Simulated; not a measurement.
**Which isomer of C2H4FGa gives these data?**

These gas-phase data were calculated for one isomer of C2H4FGa at B3LYP-D3(BJ)/def2-SVP (harmonic, unscaled wavenumbers; equilibrium rotational constants with average atomic masses):

```
rotational constants            : 9.771, 3.025, 2.38 GHz
all wavenumbers above 1500 cm⁻¹ : 3118, 3089, 3056, 3037
dipole moment                   : 1.67 D (PBE0/def2-TZVPD)
```

Candidates:

(1) `FC[CH2][Ga]`, a singlet
(2) `C=[CH][GaH][F]`, a singlet

Problem. Assign the data to one candidate and say why.

Solution. Candidate (1). No mode falls between 1700 and 2150 cm⁻¹, where the Ga–H stretch of (2) would stand.

The same quantities for all candidates:

```
     rotational constants (GHz)   wavenumbers above 1500 cm⁻¹  dipole (D)  E above the lowest, B3LYP-D3(BJ)/def2-SVP (kcal/mol)
(1)          9.771, 3.025, 2.38        3118, 3089, 3056, 3037        1.67                                                  16.8
(2)         8.784, 3.618, 2.562  3203, 3140, 3106, 1994, 1642        2.57                                                   0.0
```

Each candidate is one conformer. Programs: an electronic-structure code.

Time and hardware: 6 timed runs behind this (inputs of 8 atoms) took 5.1 to 62 s of wall time each (median 12 s), on 2 threads of Arm Neoverse V2. Launch command: `dft run input.yaml --threads 2 --pin off --max-ram 4350MiB --events-out events.jsonl --progress --plain --runs-dir runs`. The hosts were shared, and the program was a development build.
